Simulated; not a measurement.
Task: The mean radii <r> (bohr) of the occupied orbitals of an atom or ion are listed with their occupations. Calculated with a radial shooting solver on a logarithmic mesh with Libxc functionals: Dirac Kohn-Sham, PBE, spin-unpolarised, spherical densities, point nucleus.

orbital  occ.       <r>
1s1/2       2  0.008827
2s1/2       2   0.03630
2p1/2       2   0.02787
2p3/2       4   0.04239
3s1/2       2   0.09745
3p1/2       2   0.09003
3p3/2       4    0.1159
3d3/2       4   0.09854
3d5/2       6    0.1053
4s1/2       2    0.2096
4p1/2       2    0.2056
4p3/2       4    0.2523
4d3/2       4    0.2431
4d5/2       6    0.2549
4f5/2       6    0.2338
4f7/2       8    0.2393
5s1/2       2    0.4120
5p1/2       2    0.4183
5p3/2       4    0.5074
5d3/2       4    0.5310
5d5/2       6    0.5558
6s1/2       2    0.8184
6p1/2       2    0.8656
5f5/2       6    0.6204
5f7/2       8    0.6348
6p3/2       4     1.082
6d3/2       4     1.310
6d5/2       6     1.396
7s1/2       2     1.856
7p1/2       2     2.163
7p3/2       2     2.942

Name the element and its charge. Open shells, if any, fill j = l - 1/2 first.

Result: Z = 117, tennessine, charge +1: Ts+ in [Rn] 5f14 6d10 7s2 7p4. The 1s radius gives Z: for a bare nucleus <r> = (2 gamma + 1)/(2Z) with gamma = sqrt(1 - (Z/c)^2), 0.008723 bohr for Z = 117, and screening makes it slightly larger (0.008827 here). The occupations add up to 116, and the charge is Z minus that.

Cost: the calculation behind this took 0.24 s of wall time on one thread (processor not recorded).
